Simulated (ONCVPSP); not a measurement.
## Cu: ONCV pseudisation with PBE, scalar-relativistic reference atom.

ONCVPSP 4.0.1 input, shortened (lines: element, Z, core and valence counts, functional; n l f; lmax; l rc ep ncon nbas qcut; lloc lpopt rc5 dvloc0; l nproj debl; icmod fcfact rcfact), PBE, scalar-relativistic:

```
  Cu 29.00    3    5        4      upf
    1    0    2.00
    2    0    2.00
    2    1    6.00
    3    0    2.00
    3    1    6.00
    3    2   10.00
    4    0    0.50
    4    1    0.50
    2
    0    1.10    0.00    3    7    9.20
    1    1.25    0.00    3    6   13.70
    2    1.38    0.00    4    8   13.20
    4    4    0.75    0.00
    0    2    3.30
    1    2    3.20
    2    2    3.40
    0    0.00    0.00
```

All-electron outer shells of the reference configuration (PBE, scalar-relativistic, ld1.x):

```
shell  level (eV)  outermost node (bohr)  outermost maximum (bohr)
   2s    -1063.54                   0.07                      0.20
   2p     -918.05                      –                      0.16
   3s     -115.85                   0.29                      0.61
   3p      -73.30                   0.26                      0.62
   3d       -6.18                      –                      0.60
   4s       -5.42                   0.89                      2.24
   4p       -1.27                   0.97                      3.47
```

Results:

- Cutoffs needed: 60 Ha and 69 Ha (the cutoffs (Ha) at which the residual kinetic energy of the hardest occupied pseudo-wave falls to 1 and 0.1 mHa per electron)
- Ghost test: no bound ghost flagged; no localised positive-energy state flagged
- Configuration tests: 2 of 4 tests not solved or not reliable

Generation and tests took about 4 s on one core of a shared server CPU.
